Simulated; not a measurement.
Born–Oppenheimer molecular dynamics of Cl$_{2}$F$_{2}$GeH$_{2}$ (7 atoms, charge 0, multiplicity 1). It starts at the highest image of a converged band. Of that band: Neighbouring images differ by up to 1.3 eV, so the band resolves the path poorly. A vibrational analysis at the climbing image gives one clearly imaginary mode, 1024i cm⁻¹: a first-order saddle point.

These are results of an electronic-structure code, RKS r2SCAN-D4/def2-SVP, not measurements.

```yaml
ensemble: NVE (velocity Verlet)
time_step: 0.5 fs
steps_asked: 200
starting_velocities_drawn_for: 100 K
seed: 4496
```

First frame:

```xyz
7
Properties=species:S:1:pos:R:3
Ge 0.191 0.242 -0.010
Cl 0.596 -0.379 2.329
Cl 2.045 -0.391 -0.810
F -0.490 1.341 -1.169
F -1.076 -0.920 -0.056
H 0.466 1.706 0.896
H 0.576 1.112 1.667
```

Q: How far do the bonds stretch over the last three quarters of this one trajectory? (Pairs bonded in most of those frames.)

A: 
```
   bond  mean (Å)  spread (Å)  shortest  longest
Ge1–Cl2     2.180       0.155      1.95     2.44
Ge1–Cl3     2.116       0.017      2.09     2.14
 Ge1–F4     1.742       0.024      1.70     1.78
 Ge1–F5     1.717       0.005      1.71     1.72
  H6–H7     0.766       0.013      0.75     0.80
```

Mean temperature of the second half: 2433 K. The conserved energy stayed within 0.031 meV per atom of its start (net change -0.0059 meV per atom), so the integration is sound. The kinetic energy rose, since the run started high on the potential surface and went downhill. It ends in pieces (Cl2F2Ge + H2), so much of that is their flight and rotation, not heat. A run of 0.1 ps of so small a system gives no equilibrium averages. The orbitals stay closed-shell, which can raise the energy where a bond breaks towards radicals; this wasn't checked here.

The run took 6.5 min on 4 threads of Arm Neoverse V2, with other jobs on the host, peak memory 0.21 GiB.
